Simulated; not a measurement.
Atom: technetium atom, Tc (charge 0, sextet).

Quantity: ionisation energy (to the septet state of charge +1; each state is the SCF solution reached for its spin), in eV. Cores are frozen in the correlated levels unless marked. Open shells are spin-unrestricted. Spin-orbit coupling is left out. Frozen are the shells of the preceding noble gas and the d and f shells that filled before the atom's block. Past Kr the def2 sets carry scalar-relativistic core potentials. CBS marks a two-point X^-3 extrapolation of the correlation energy; Hartree-Fock from the larger set.

CCSD(T)/CBS(def2-TZVPPD,def2-QZVPPD) gives 7.00 eV.

Another calculation gave 7.00 eV. Which level was it?
A. CAM-B3LYP/def2-TZVPD
B. B2PLYP/def2-TZVPD
C. SVWN5/def2-TZVPD
D. PBE0/def2-TZVPD

B, B2PLYP/def2-TZVPD. The others give 7.22 (CAM-B3LYP), 7.40 (SVWN5), 6.77 (PBE0) eV.
